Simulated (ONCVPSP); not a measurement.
**Configuration tests for einsteinium (Es) (ONCV)**

| Property | Result |
| --- | --- |
| Element | einsteinium |
| Generator | ONCVPSP 4.0.1 |
| Type | optimised norm-conserving Vanderbilt (ONCV) |
| Functional | LDA (Perdew-Zunger) |
| Relativity | scalar-relativistic |
| Frozen core | [Xe] 4f14 5d10 5f10 |
| Valence charge | 11 |
| Reference configuration | 6s2 6p6 6d1 7s1 (charge +1) |
| Partial waves | 6s+7s: rc 1.90 bohr, ncon 3, nbas 7, qcut 7.3 1/bohr, 2 projectors; 6p: rc 1.85 bohr, ncon 4, nbas 8, qcut 4.1 1/bohr, 2 projectors, debl 2.3 Ha; 6d: rc 2.65 bohr, ncon 3, nbas 7, qcut 3.8 1/bohr, 3 projectors, debl 1.2 Ha |
| Local potential | polynomial inside 1.75 bohr (lpopt 2, dvloc0 0 Ha) |
| Core correction | Teter function, fcfact 2.5, rcfact 1.7 |

Energies are relative to the spin-unpolarised reference configuration 6s2 6p6 6d1 7s1; without spin polarisation the order of configurations can differ from experiment.

Problem. Give the all-electron excitation energy and the error of the potential for: 6s2 6p6 6d1 7s2; 6s2 6p6 6d1 7s0; 6s2 6p6 6d0 7s0; 6s2 6p6 6d1 7s1 7p1.

Solution.

```json
{"valence configuration": "6s2 6p6 6d1 7s2", "charge": "0", "ΔE all-electron (eV)": "-7.735", "error AE − PS (meV)": "+4.3"}
{"valence configuration": "6s2 6p6 6d1 7s0", "charge": "+2", "ΔE all-electron (eV)": "13.725", "error AE − PS (meV)": "-12"}
{"valence configuration": "6s2 6p6 6d0 7s0", "charge": "+3", "ΔE all-electron (eV)": "32.932", "error AE − PS (meV)": "-175"}
{"valence configuration": "6s2 6p6 6d1 7s1 7p1", "charge": "0", "ΔE all-electron (eV)": "-3.779", "error AE − PS (meV)": "+4.6"}
```

Time and hardware: the ONCVPSP run behind this took 5.3 s of wall time on one thread (processor not recorded).
